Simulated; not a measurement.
`CC#C[O][GeH3]`. Charge 0, multiplicity 1. The geometry is a stationary point of PBE0-D4/def2-TZVP.

```xyz
11

C     1.771   -1.731    0.480
C     1.028   -0.572    0.012
C     0.433    0.394   -0.385
O    -0.193    1.441   -0.822
Ge   -1.940    1.615   -0.353
H     2.707   -1.434    0.960
H     1.192   -2.301    1.212
H     2.019   -2.406   -0.344
H    -1.993    1.672    1.177
H    -2.343    2.929   -1.024
H    -2.680    0.395   -0.913
```

Question: What is the dipole moment at ωB97M-V/def2-TZVPP? (Estimate.)

Answer: The calculation gave: 2.13 D, with components (-2.04, 0.08, 0.62) D in this frame, pointing from negative to positive charge.

Question: And with PBE, r2SCAN, B3LYP? (Best estimate.)

Answer: Computed: PBE 1.99 D, r2SCAN 2.06 D, B3LYP 2.07 D.

Question: Give the Mulliken charges with ωB97M-V, r2SCAN, B3LYP in def2-TZVPP. (An estimate is asked.)

Answer: the program gave:
```tsv
atom	ωB97M-V	r2SCAN	B3LYP
C1	-0.31	-0.20	-0.27
C2	-0.31	-0.44	-0.37
C3	0.30	0.49	0.35
O4	-0.40	-0.39	-0.37
Ge5	0.25	0.32	0.31
H6	0.12	0.07	0.11
H7	0.12	0.07	0.10
H8	0.12	0.07	0.11
H9	0.03	0.01	0.01
H10	0.03	0.00	0.01
H11	0.03	0.01	0.01
```

B3LYP here is the variant with VWN-RPA as its local correlation; programs differ in this.

Wall times of runs on this molecule (11 atoms): PBE0-D4/def2-TZVPP single point, 3.3 s; wB97M-V/def2-TZVPP single point, 13 s; PBE0-D4/def2-TZVP relaxation, 26 s. They ran on 4 threads of Arm Neoverse V1. The hosts were shared, so the times are rough. The program was a development build.
